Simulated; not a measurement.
Consider the formal exchange of groups at the Al–C bond: `[AlH2][CH2][InH2]` + `NCNCO` → `NC[NH][AlH2]` + `OC[CH2][InH2]`.

Calculated with an electronic-structure code (gas phase, PBE0-D4/def2-TZVP geometries, no zero-point term in ΔE). CBS: MP2 limit from def2 TZ/QZ plus the TZ coupled-cluster correction, frozen cores. Elements past krypton have def2 core potentials. For In outer-core shells are correlated without core-valence functions, which leaves a few kJ/mol of doubt a bond. Each species was taken in one conformer, which may not be the lowest. Close contacts that the SMILES don't draw, and that count in the energies: In···O 2.48 Å in `OC[CH2][InH2]`.

```
            species  MP2/CBS(def2) energy (Eh)
`[AlH2][CH2][InH2]`                 -473.39686
            `NCNCO`                 -265.40594
     `NC[NH][AlH2]`                 -393.62906
    `OC[CH2][InH2]`                 -345.21052
```

(1) Work out ΔE.

Largest T1 diagnostic among the species: 0.013.

Answers

(1) ΔE = (-393.62906) + (-345.21052) − (-473.39686) − (-265.40594) = -0.03678 Eh = -23.1 kcal/mol. CCSD(T)/CBS gives -22.5 kcal/mol.

In def2-TZVPP, CCSD(T) changes the Hartree–Fock value by −1.2 kcal/mol (the triples alone add −0.0 kcal/mol) and MP2 changes it by −1.9 kcal/mol.

Wall times of runs on species here (9 to 13 atoms): PBE0-D4/def2-TZVPP single point (4 runs), 2.6 to 4.5 s each on 2 to 4 threads; CCSD(T)/def2-TZVPP single point (4 runs), 2.6 s to 8.6 min each on 2 to 4 threads, plus one NVIDIA H100 GPU for one of the runs. They ran on various AMD EPYC and Arm Neoverse processors. The hosts and some GPUs were shared, so the times are rough. The program was a development build.
